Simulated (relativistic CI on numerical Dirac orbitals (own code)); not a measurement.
## Energy levels of U⁸⁴⁺

Calculated at this level of theory: Dirac-Coulomb-Breit CI, orbitals from a KLI potential per configuration, a model potential for QED, unscaled Slater integrals (own radial code, finite nucleus).

Configuration list (outside the closed core 1s2): 2s2.2p4, 2s.2p5, 2p6, 2s2.2p3.3s, 2s2.2p3.3p, 2p5.3s, 2s2.2p3.3d, 2p5.3p, 2p5.3d, 2s.2p4.3s, 2s.2p4.3p, 2s.2p4.3d, 2s2.2p3.4s, 2s2.2p3.4p, 2s2.2p3.4d, 2s2.2p3.4f. Levels of other configurations are missing.

| No. | Configuration | Term | J | E (eV) | % | Next component (%) | Landé g | jj configuration (%) |
| --- | --- | --- | --- | --- | --- | --- | --- | --- |
| 41 | 2s.2p4.3s | 3S | 1 | 17879.4 | 66 | 20 5P | 1.951 | 2s 2p3/2^2 3s (100) |
| 42 | 2s.2p4.3s | 1P | 1 | 17890.4 | 35 | 34 3D | 0.945 | 2s 2p3/2^2 3s (100) |
| 43 | 2s.2p4.3s | 3P | 2 | 17902.0 | 58 | 20 1D | 1.334 | 2s 2p3/2^2 3s (100) |
| 44 | 2s.2p4.3p | 3D° | 3 | 17910.8 | 41 | 23 5D° | 1.282 | 2s 2p3/2^2 3p1/2 (100) |
| 45 | 2s.2p4.3p | 5P° | 2 | 17912.0 | 29 | 26 3P° | 1.543 | 2s 2p3/2^2 3p1/2 (100) |
| 46 | 2s.2p4.3s | 1S | 0 | 17934.8 | 66 | 34 3P |  | 2s 2p3/2^2 3s (99) |
| 47 | 2s.2p4.3p | 3P° | 1 | 18058.0 | 50 | 24 1P° | 1.286 | 2s 2p3/2^2 3p1/2 (100) |
| 48 | 2s.2p4.3p | 3P° | 1 | 18059.9 | 33 | 22 3D° | 1.279 | 2s 2p3/2^2 3p1/2 (100) |
| 49 | 2s.2p4.3p | 3P° | 0 | 18060.3 | 77 | 20 5D° |  | 2s 2p3/2^2 3p1/2 (100) |
| 50 | 2s.2p4.3p | 3D° | 2 | 18061.0 | 30 | 25 3F° | 1.020 | 2s 2p3/2^2 3p1/2 (100) |
| 51 | 2s2.2p3.3p | 5P | 3 | 18534.7 | 55 | 23 3F | 1.360 | 2p1/2 2p3/2^2 3p3/2 (100) |
| 52 | 2s2.2p3.3p | 3P | 0 | 18536.0 | 100 |  |  | 2p1/2 2p3/2^2 3p3/2 (100) |
| 53 | 2s2.2p3.3p | 3P | 2 | 18538.1 | 40 | 30 3D | 1.404 | 2p1/2 2p3/2^2 3p3/2 (100) |
| 54 | 2s2.2p3.3p | 1P | 1 | 18552.2 | 53 | 25 3D | 0.929 | 2p1/2 2p3/2^2 3p3/2 (100) |
| 55 | 2s2.2p3.3p | 3F | 4 | 18555.0 | 100 |  | 1.202 | 2p1/2 2p3/2^2 3p3/2 (100) |
| 56 | 2s2.2p3.3p | 3D | 3 | 18556.3 | 71 | 26 1F | 1.190 | 2p1/2 2p3/2^2 3p3/2 (100) |
| 57 | 2s2.2p3.3p | 3P | 1 | 18611.0 | 79 | 10 1P | 1.442 | 2p1/2 2p3/2^2 3p3/2 (100) |
| 58 | 2s2.2p3.3p | 1D | 2 | 18621.8 | 51 | 31 3P | 1.114 | 2p1/2 2p3/2^2 3p3/2 (100) |
| 59 | 2s2.2p3.3p | 3P | 1 | 18653.7 | 52 | 27 3S | 1.487 | 2p1/2 2p3/2^2 3p3/2 (100) |
| 60 | 2s2.2p3.3p | 3D | 2 | 18654.2 | 42 | 37 1D | 1.122 | 2p1/2 2p3/2^2 3p3/2 (100) |
| 61 | 2s2.2p3.3d | 5D° | 1 | 18702.7 | 48 | 37 3D° | 1.032 | 2p1/2 2p3/2^2 3d3/2 (100) |
| 62 | 2s2.2p3.3d | 3F° | 2 | 18703.4 | 41 | 35 5D° | 1.030 | 2p1/2 2p3/2^2 3d3/2 (100) |
| 63 | 2s2.2p3.3d | 5D° | 0 | 18705.7 | 55 | 24 3P° |  | 2p1/2 2p3/2^2 3d3/2 (100) |
| 64 | 2s2.2p3.3d | 3G° | 3 | 18707.8 | 43 | 26 3D° | 1.042 | 2p1/2 2p3/2^2 3d3/2 (100) |
| 65 | 2s2.2p3.3d | 3G° | 4 | 18719.1 | 50 | 39 1G° | 1.004 | 2p1/2 2p3/2^2 3d3/2 (100) |
| 66 | 2s2.2p3.3d | 3F° | 3 | 18739.2 | 39 | 28 3D° | 1.102 | 2p1/2 2p3/2^2 3d3/2 (100) |
| 67 | 2s2.2p3.3d | 3D° | 2 | 18743.8 | 41 | 29 3P° | 1.175 | 2p1/2 2p3/2^2 3d3/2 (99) |
| 68 | 2s2.2p3.3d | 3P° | 1 | 18751.1 | 47 | 33 3S° | 1.421 | 2p1/2 2p3/2^2 3d3/2 (100) |
| 69 | 2s2.2p3.3d | 3F° | 2 | 18801.1 | 72 | 19 1D° | 0.747 | 2p1/2 2p3/2^2 3d3/2 (100) |
| 70 | 2s2.2p3.3d | 3D° | 1 | 18827.9 | 49 | 33 1P° | 0.843 | 2p1/2 2p3/2^2 3d3/2 (99) |
| 71 | 2s2.2p3.3d | 5D° | 4 | 18951.8 | 54 | 21 3G° | 1.277 | 2p1/2 2p3/2^2 3d5/2 (98) |
| 72 | 2s2.2p3.3d | 3D° | 3 | 18955.8 | 51 | 28 5D° | 1.294 | 2p1/2 2p3/2^2 3d5/2 (99) |
| 73 | 2s2.2p3.3d | 3F° | 4 | 18975.2 | 73 | 25 1G° | 1.149 | 2p1/2 2p3/2^2 3d5/2 (99) |
| 74 | 2s2.2p3.3d | 3G° | 5 | 18976.5 | 100 |  | 1.158 | 2p1/2 2p3/2^2 3d5/2 (100) |
| 75 | 2s2.2p3.3d | 3D° | 1 | 18982.2 | 53 | 22 1P° | 0.846 | 2p1/2 2p3/2^2 3d5/2 (100) |
| 76 | 2s2.2p3.3d | 1S° | 0 | 18992.8 | 57 | 43 3P° |  | 2p1/2 2p3/2^2 3d5/2 (99) |
| 77 | 2s2.2p3.3d | 3D° | 2 | 19006.5 | 64 | 14 3P° | 1.210 | 2p1/2 2p3/2^2 3d5/2 (99) |
| 78 | 2s2.2p3.3d | 3S° | 1 | 19018.2 | 41 | 34 1P° | 1.352 | 2p1/2 2p3/2^2 3d5/2 (97) |
| 79 | 2s2.2p3.3d | 1F° | 3 | 19022.6 | 47 | 36 3D° | 1.108 | 2p1/2 2p3/2^2 3d5/2 (95) |
| 80 | 2s2.2p3.3d | 1D° | 2 | 19025.9 | 52 | 38 3P° | 1.126 | 2p1/2 2p3/2^2 3d5/2 (99) |
| 81 | 2s.2p4.3p | 5D° | 4 | 19046.3 | 66 | 31 3F° | 1.370 | 2s 2p3/2^2 3p3/2 (97) |
| 82 | 2s.2p4.3p | 3D° | 3 | 19050.5 | 47 | 35 5P° | 1.370 | 2s 2p3/2^2 3p3/2 (94) |
| 83 | 2s.2p4.3p | 3S° | 1 | 19064.7 | 35 | 35 3P° | 1.530 | 2s 2p3/2^2 3p3/2 (97) |
| 84 | 2s2.2p3.3d | 3P° | 2 | 19069.8 | 47 | 35 3D° | 1.277 | 2p1/2 2p3/2^2 3d5/2 (98) |
| 85 | 2s2.2p3.3d | 3F° | 3 | 19074.0 | 44 | 33 1F° | 1.078 | 2p1/2 2p3/2^2 3d5/2 (100) |

Energies count from the lowest computed level; ° marks odd parity. Filled j subshells are mostly left out of the jj labels.

The mean weight of the leading LS term, summed over parents, in these 45 levels is 54 %, and that of the leading jj configuration (from the same eigenvectors) 99 %, so the LS labels are nominal.

At this charge energies of transitions that change n are usually good to better than 1 %, and those within a shell (Δn = 0) to a few per cent.

LS names give the leading component of a level, which can be under half, so a name can repeat, a term be missing and a line seem to break the LS rules.

Cost: the calculation behind this took 0.55 s (wall time) on one thread (processor not recorded).
